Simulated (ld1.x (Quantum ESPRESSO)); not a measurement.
**manganese (Mn): TM pseudisation with PBE, scalar-relativistic reference atom.**

Input for ld1.x (Quantum ESPRESSO) 7.5:

```
&input
   title='Mn', zed=25., rel=1, dft='PBE', iswitch=3,
   config='[Ar] 3d5 4s2 4p0',
   nld=3, rlderiv=1.55, eminld=-8.0, emaxld=5.0, deld=0.04
 /
 &inputp
   pseudotype=2, tm=.true., lloc=0,
   nlcc=.false.,
   file_pseudopw='Mn.UPF', file_wfcaegen='ae.wfc', file_wfcncgen='nc.wfc', file_beta='beta', file_chi='chi'
 /
3
3P  2  1   6.00   0.00  0.90  0.90  0.0
3D  3  2   5.00   0.00  1.40  1.40  0.0
3S  1  0   2.00   0.00  0.85  0.85  0.0
 &test
   configts(1)='3s2 3p6 3d5 4s2 4p0'
 /
```

Command:

```bash
ld1.x < Mn.in > Mn.out
```

Output (shortened: banner, matrices, multipoles, cross overlaps and the repeated all-electron block are left out):

```
Program LD1 v.7.5
     --------------------------- All-electron run ----------------------------

     Mn
     scalar relativistic calculation

     atomic number is 25.00
     dft =PBE   lsd =0 sic =0 latt =0  beta=0.20 tr2=1.0E-14
     Exchange-correlation= PBE
                           (   1   4   3   4   0   0   0)
     mesh =1187 r(mesh) = 100.09544 a.u. xmin = -7.00 dx = 0.01250
     1 Ry =  13.60569312 eV, c = 137.03599908

     n l     nl                  e(Ry)          e(Ha)          e(eV)
     1 0     1S 1( 2.00)      -472.5632      -236.2816     -6429.5493
     2 0     2S 1( 2.00)       -54.6792       -27.3396      -743.9485
     2 1     2P 1( 6.00)       -46.3180       -23.1590      -630.1890
     3 0     3S 1( 2.00)        -6.3120        -3.1560       -85.8792
     3 1     3P 1( 6.00)        -4.0125        -2.0063       -54.5931
     3 2     3D 1( 5.00)        -0.4977        -0.2488        -6.7709
     4 0     4S 1( 2.00)        -0.3753        -0.1877        -5.1069
     4 1     4P 1( 0.00)        -0.1007        -0.0504        -1.3704

     final scf error:  4.0E-15 reached in  30 iterations

     Etot =   -2316.594182 Ry,   -1158.297091 Ha,  -31518.869530 eV

     Ekin =    2342.158424 Ry,    1171.079212 Ha,   31866.688766 eV
     Encl =   -5530.002709 Ry,   -2765.001355 Ha,  -75239.519833 eV
     Eh   =     975.096519 Ry,     487.548260 Ha,   13266.864008 eV
     Exc  =    -103.846416 Ry,     -51.923208 Ha,   -1412.902472 eV

     normalization and overlap integrals

     s(1S/1S) =  1.000000  <r> =   0.0609  <r2> =    0.0050  r(max) =   0.0400
     s(2S/2S) =  1.000000  <r> =   0.2794  <r2> =    0.0922  r(max) =   0.2331
     s(2P/2P) =  1.000000  <r> =   0.2471  <r2> =    0.0751  r(max) =   0.1885
     s(3S/3S) =  1.000000  <r> =   0.8515  <r2> =    0.8370  r(max) =   0.7361
     s(3P/3P) =  1.000000  <r> =   0.9042  <r2> =    0.9647  r(max) =   0.7547
     s(3D/3D) =  1.000000  <r> =   1.2233  <r2> =    2.0288  r(max) =   0.7642
     s(4S/4S) =  1.000000  <r> =   3.0940  <r2> =   11.1372  r(max) =   2.5058
     s(4P/4P) =  1.000000  <r> =   4.5354  <r2> =   24.7127  r(max) =   3.4251

     ------------------------ End of All-electron run ------------------------

     --------------------- Generating NC pseudopotential ---------------------

      Generating local pot.: lloc=0, matching radius rcloc =   0.8500

      Wfc   3P  rcut= 0.910  Using Troullier-Martins method

      Wfc   3D  rcut= 1.393  Using Troullier-Martins method

     ------------------- End of pseudopotential generation -------------------

     Computing logarithmic derivative in   1.54867
     Computing logarithmic derivative in   1.54867
     Computing the partial wave expansion
       no projector for channel:   0
     R is outside the sphere for l=    1 j= 0.00
     R is outside the sphere for l=    2 j= 0.00

     ---------------------- Testing the pseudopotential ----------------------

     Mn
     scalar relativistic calculation

     atomic number is 25.00   valence charge is 15.00
     dft =PBE   lsd =0 sic =0 latt =0  beta=0.20 tr2=1.0E-14
     mesh =1187 r(mesh) = 100.09544 xmin = -7.00 dx = 0.01250

     n l     nl             e AE (Ry)        e PS (Ry)    De AE-PS (Ry)
     1 0     3S   1( 2.00)       -6.31200       -6.31217        0.00017
     2 1     3P   1( 6.00)       -4.01252       -4.01262        0.00010
     3 2     3D   1( 5.00)       -0.49765       -0.49766        0.00000
     2 0     4S   1( 2.00)       -0.37535       -0.37871        0.00336
     3 1     4P   1( 0.00)       -0.10072       -0.10110        0.00037

     eps = 7.3E-15  iter = 23

     Etot =   -2316.594182 Ry,   -1158.297091 Ha,  -31518.869530 eV
     Etotps =  -206.615623 Ry,    -103.307812 Ha,   -2811.148763 eV

     Ekin =     101.693610 Ry,      50.846805 Ha,    1383.612046 eV
     Encl =    -430.471810 Ry,    -215.235905 Ha,   -5856.867348 eV
     Ehrt =     173.388969 Ry,      86.694484 Ha,    2359.077102 eV
     Ecxc =     -22.387922 Ry,     -11.193961 Ha,    -304.603194 eV
     Epseu=     -28.838470 Ry,     -14.419235 Ha,    -392.367369 eV

     ---------------------- End of pseudopotential test ----------------------
```

Generation and configuration tests took about 1.5 s on one core of a shared server CPU.

Transferability test of the new file with ld1.x, input:

```
&input
   title='Mn', zed=25., rel=1, dft='PBE', iswitch=2,
   config='[Ar] 3d5 4s2 4p0'
 /
 &test
   file_pseudo='Mn.UPF', nconf=8,
   configts(1)='3s2 3p6 3d5 4s2 4p0',
   configts(2)='3s2 3p6 3d5 4s1 4p0',
   configts(3)='3s2 3p6 3d5 4s0 4p0',
   configts(4)='3s2 3p6 3d4 4s0 4p0',
   configts(5)='3s2 3p6 3d5 4s1.5 4p0',
   configts(6)='3s2 3p6 3d4 4s2 4p0',
   configts(7)='3s2 3p6 3d5 4s0 4p2',
   configts(8)='3s2 3p5 3d5 4s2 4p0'
 /
```

```bash
ld1.x < Mn.test.in > Mn.test.out
```

Pseudopotential blocks of its output, shortened (energy terms left out):

```
     ---------------------- Testing the pseudopotential ----------------------

     n l     nl             e AE (Ry)        e PS (Ry)    De AE-PS (Ry)
     1 0     3S   1( 2.00)       -6.31200       -6.31217        0.00017
     2 1     3P   1( 6.00)       -4.01252       -4.01262        0.00010
     3 2     3D   1( 5.00)       -0.49765       -0.49766        0.00000
     2 0     4S   1( 2.00)       -0.37535       -0.37871        0.00336
     3 1     4P   1( 0.00)       -0.10072       -0.10110        0.00037

     eps = 7.2E-15  iter = 23

     Etot =   -2316.594182 Ry,   -1158.297091 Ha,  -31518.869530 eV
     Etotps =  -206.615623 Ry,    -103.307812 Ha,   -2811.148763 eV

     ---------------------- End of pseudopotential test ----------------------

          ---------------------- Testing the pseudopotential ----------------------

     n l     nl             e AE (Ry)        e PS (Ry)    De AE-PS (Ry)
     1 0     3S   1( 2.00)       -6.91644       -6.91931        0.00287
     2 1     3P   1( 6.00)       -4.61791       -4.62053        0.00262
     3 2     3D   1( 5.00)       -1.09569       -1.09849        0.00280
     2 0     4S   1( 1.00)       -0.87298       -0.87861        0.00563  !
     3 1     4P   1( 0.00)       -0.52869       -0.53038        0.00169

     eps = 7.2E-15  iter = 19

     Etot =   -2315.975618 Ry,   -1157.987809 Ha,  -31510.453542 eV
     Etotps =  -205.992536 Ry,    -102.996268 Ha,   -2802.671235 eV
     dEtot_ae =       0.618564 Ry
     dEtot_ps =       0.623087 Ry,   Delta E=      -0.004523 Ry

     ---------------------- End of pseudopotential test ----------------------

          ---------------------- Testing the pseudopotential ----------------------

     n l     nl             e AE (Ry)        e PS (Ry)    De AE-PS (Ry)
     1 0     3S   1( 2.00)       -7.62193       -7.62851        0.00658  !
     2 1     3P   1( 6.00)       -5.32345       -5.32949        0.00604  !
     3 2     3D   1( 5.00)       -1.78734       -1.79383        0.00649  !
     2 0     4S   1( 0.00)       -1.42860       -1.43705        0.00844  !
     3 1     4P   1( 0.00)       -1.02115       -1.02462        0.00347

     eps = 1.3E-15  iter = 16

     Etot =   -2314.829120 Ry,   -1157.414560 Ha,  -31494.854637 eV
     Etotps =  -204.838972 Ry,    -102.419486 Ha,   -2786.976190 eV
     dEtot_ae =       1.765062 Ry
     dEtot_ps =       1.776651 Ry,   Delta E=      -0.011589 Ry

     ---------------------- End of pseudopotential test ----------------------

          ---------------------- Testing the pseudopotential ----------------------

     n l     nl             e AE (Ry)        e PS (Ry)    De AE-PS (Ry)
     1 0     3S   1( 2.00)       -8.95436       -8.96387        0.00951  !
     2 1     3P   1( 6.00)       -6.63637       -6.64577        0.00940  !
     3 2     3D   1( 4.00)       -3.02839       -3.03375        0.00536  !
     2 0     4S   1( 0.00)       -2.21721       -2.23074        0.01353  !
     3 1     4P   1( 0.00)       -1.72124       -1.72729        0.00605  !

     eps = 1.1E-15  iter = 13

     Etot =   -2312.438988 Ry,   -1156.219494 Ha,  -31462.335241 eV
     Etotps =  -202.442332 Ry,    -101.221166 Ha,   -2754.368238 eV
     dEtot_ae =       4.155194 Ry
     dEtot_ps =       4.173292 Ry,   Delta E=      -0.018098 Ry

     ---------------------- End of pseudopotential test ----------------------

          ---------------------- Testing the pseudopotential ----------------------

     n l     nl             e AE (Ry)        e PS (Ry)    De AE-PS (Ry)
     1 0     3S   1( 2.00)       -6.60031       -6.60174        0.00142
     2 1     3P   1( 6.00)       -4.30135       -4.30263        0.00128
     3 2     3D   1( 5.00)       -0.78360       -0.78492        0.00132
     2 0     4S   1( 1.50)       -0.61587       -0.62032        0.00445
     3 1     4P   1( 0.00)       -0.30421       -0.30519        0.00099

     eps = 8.9E-15  iter = 21

     Etot =   -2316.347180 Ry,   -1158.173590 Ha,  -31515.508893 eV
     Etotps =  -206.366646 Ry,    -103.183323 Ha,   -2807.761255 eV
     dEtot_ae =       0.247002 Ry
     dEtot_ps =       0.248977 Ry,   Delta E=      -0.001975 Ry

     ---------------------- End of pseudopotential test ----------------------

          ---------------------- Testing the pseudopotential ----------------------

     n l     nl             e AE (Ry)        e PS (Ry)    De AE-PS (Ry)
     1 0     3S   1( 2.00)       -7.38049       -7.38041       -0.00009
     2 1     3P   1( 6.00)       -5.06571       -5.06612        0.00041
     3 2     3D   1( 4.00)       -1.48633       -1.48314       -0.00319
     2 0     4S   1( 2.00)       -0.99661       -1.00280        0.00619  !
     3 1     4P   1( 0.00)       -0.61290       -0.61421        0.00131

     eps = 9.3E-16  iter = 18

     Etot =   -2315.624946 Ry,   -1157.812473 Ha,  -31505.682401 eV
     Etotps =  -205.647486 Ry,    -102.823743 Ha,   -2797.976593 eV
     dEtot_ae =       0.969236 Ry
     dEtot_ps =       0.968137 Ry,   Delta E=       0.001099 Ry

     ---------------------- End of pseudopotential test ----------------------

          ---------------------- Testing the pseudopotential ----------------------

     n l     nl             e AE (Ry)        e PS (Ry)    De AE-PS (Ry)
     1 0     3S   1( 2.00)       -6.53695       -6.54040        0.00344
     2 1     3P   1( 6.00)       -4.23785       -4.24099        0.00314
     3 2     3D   1( 5.00)       -0.71261       -0.71577        0.00316
     2 0     4S   1( 0.00)       -0.50652       -0.51154        0.00502  !
     3 1     4P   1( 2.00)       -0.20048       -0.20178        0.00130

     eps = 9.0E-15  iter = 24

     Etot =   -2316.011362 Ry,   -1158.005681 Ha,  -31510.939855 eV
     Etotps =  -206.026016 Ry,    -103.013008 Ha,   -2803.126752 eV
     dEtot_ae =       0.582820 Ry
     dEtot_ps =       0.589607 Ry,   Delta E=      -0.006787 Ry

     ---------------------- End of pseudopotential test ----------------------

          ---------------------- Testing the pseudopotential ----------------------

     n l     nl             e AE (Ry)        e PS (Ry)    De AE-PS (Ry)
     1 0     3S   1( 2.00)       -7.46049       -7.46574        0.00525  !
     2 1     3P   1( 5.00)       -5.14395       -5.14720        0.00325
     3 2     3D   1( 5.00)       -1.54863       -1.55045        0.00182
     2 0     4S   1( 2.00)       -1.00575       -1.01196        0.00621  !
     3 1     4P   1( 0.00)       -0.61721       -0.61840        0.00119

     eps = 2.9E-15  iter = 22

     Etot =   -2312.038765 Ry,   -1156.019383 Ha,  -31456.889927 eV
     Etotps =  -202.057464 Ry,    -101.028732 Ha,   -2749.131843 eV
     dEtot_ae =       4.555417 Ry
     dEtot_ps =       4.558160 Ry,   Delta E=      -0.002743 Ry

     ---------------------- End of pseudopotential test ----------------------
```
